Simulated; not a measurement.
Consider the hydrogenolysis of the Al–B bond: `C[BH][AlH][OH]` + H₂ → `[OH][AlH2]` + `BC`.

Program: an electronic-structure code. Geometries: PBE0-D4/def2-TZVP. ΔE: electronic, gas phase. CCSD(T)/CBS adds triple-zeta CCSD(T) − MP2 to the extrapolated MP2 energy (def2 sets, frozen cores). This one scheme is used for every species. DFT in def2-TZVPP. B3LYP here is the variant with VWN-RPA as its local correlation; programs differ in this. HSE06 is defined as in plane-wave codes. Each species was taken in one conformer, which may not be the lowest.

```csv
level,ΔE (kcal/mol),difference from CCSD(T)/CBS
LDA (SPW92),-10.2,2.0
PBE-D4,-9.6,2.6
revPBE-D4,-9.3,2.9
BLYP-D4,-11.5,0.7
r2SCAN-D4,-11.7,0.5
B97M-V,-15.4,-3.2
r2SCANh-D4,-12.1,0.1
r2SCAN0-D4,-12.7,-0.5
HSE06-D4,-11.1,1.1
BHLYP-D4,-14.5,-2.3
CAM-B3LYP-D4,-14.0,-1.8
ωB97X-V,-12.9,-0.7
ωB97M-V,-13.4,-1.2
B2PLYP,-14.0,-1.8
PBE-QIDH,-12.9,-0.7
PBE,-10.5,1.7
revPBE,-10.8,1.4
BLYP,-13.3,-1.1
r2SCAN,-12.0,0.2
PBE0,-12.0,0.2
B3LYP,-14.2,-2.0
r2SCANh,-12.4,-0.2
HSE06,-12.0,0.2
BHLYP,-15.9,-3.7
CAM-B3LYP,-14.9,-2.7
LC-ωPBE,-13.0,-0.8
RPA@PBE/def2-TZVPP,-12.7,-0.5
HF/def2-SVP,-19.0,-6.8
CCSD/def2-SVP,-14.1,-1.9
CCSD(T)/def2-SVP,-13.3,-1.1
HF/def2-TZVPP,-19.0,-6.8
MP2/def2-TZVPP,-13.2,-1.0
SCS-MP2/def2-TZVPP,-14.2,-2.0
CCSD/def2-TZVPP,-13.7,-1.5
CCSD(T)/def2-TZVPP,-12.6,-0.4
HF/def2-QZVPP,-19.1,-6.9
MP2/def2-QZVPP,-13.0,-0.8
HF/CBS(def2),-19.1,-6.9
MP2/CBS(def2),-12.7,-0.5
CCSD/CBS(def2),-13.2,-1.0
CCSD(T)/CBS,-12.2,0
```

(1) What do rigid-rotor, harmonic-oscillator terms from PBE0-D4/def2-TZVP frequencies (298.15 K, 1 bar) make of the CCSD(T)/CBS value? (Best estimate.)

Largest T1 diagnostic among the species: 0.012.

Answers

(1) The calculation gave: ΔZPE = +2.4 kcal/mol, ΔH = -11.0 kcal/mol, ΔS = 28 J/(mol·K), ΔG = -13.0 kcal/mol.

At CCSD(T), def2-SVP lies −1.1 kcal/mol from the extrapolated value and def2-TZVPP −0.4 kcal/mol. The D4 term adds +1.5 kcal/mol with B3LYP and +0.9 kcal/mol with PBE0; it sums over pairs of atoms, weighted by their polarisabilities, and B3LYP, whose exchange is more repulsive, gets the larger term.

CCSD(T)/CBS has its own doubt, a few kJ/mol and more with outer-core shells, so smaller differences from it don't rank the levels.

Wall-clock times of runs on species here (2 to 10 atoms): CCSD(T)/def2-SVP single point (4 runs), 0.1 to 2.6 s each; BHLYP-D4/def2-TZVPP single point (4 runs), 0.1 to 2.7 s each; r2SCAN-D4/def2-TZVPP single point (4 runs), 0.2 to 4.6 s each; r2SCANh-D4/def2-TZVPP single point (4 runs), 0.2 to 4.6 s each; CCSD(T)/def2-TZVPP single point (4 runs), 0.1 to 63 s each; PBE0-D4/def2-TZVP vibrational analysis (4 runs), 0.15 s to 1.8 min each. They ran on 2 threads of Arm Neoverse V2 (where recorded). Some hosts were shared with other jobs. The program was a development build.
